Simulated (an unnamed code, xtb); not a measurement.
One start, two levels: [TeCl2]+ (intended: bonds Te1–Cl2, Te1–Cl3), every atom displaced at random, sigma 0.30 A.

```xyz
3

Te     0.2602     0.8395     0.8190
Cl    -1.7897     0.1956    -0.7087
Cl     1.5295    -1.0350    -0.1103
```
Charge +1, spin multiplicity 2.

With GFN2-xTB in xtb the first stationary point (minimum) lies 24.6 kcal/mol below the start; the intended bonds are there; point group C2v.

Task: What does r2SCAN0/def2-TZVP with def2 ECPs, unrestricted as run in the unnamed code give from the same start?

Result: The same connectivity: the first stationary point (minimum) lies 31.6 kcal/mol below the start; the intended bonds are there; point group C2v.
Distances (Å): Te1–Cl2 2.236, Te1–Cl3 2.236; angles (°): Cl2–Te1–Cl3 100.8. Spin–orbit coupling is left out, which matters for heavy atoms.
GFN2-xTB: This xTB method has no spin polarisation; the multiplicity only sets the occupations.
r2SCAN0: <S²> = 0.76. Bonds are judged by distance (1.2 times the sum of covalent radii, 1.32 for bridging hydrogen, 1.5 where pieces are held stiffly; atoms across a flat four-ring of two O, N, S or halogen bridges, and doubly bridged s-block atoms, are not joined).
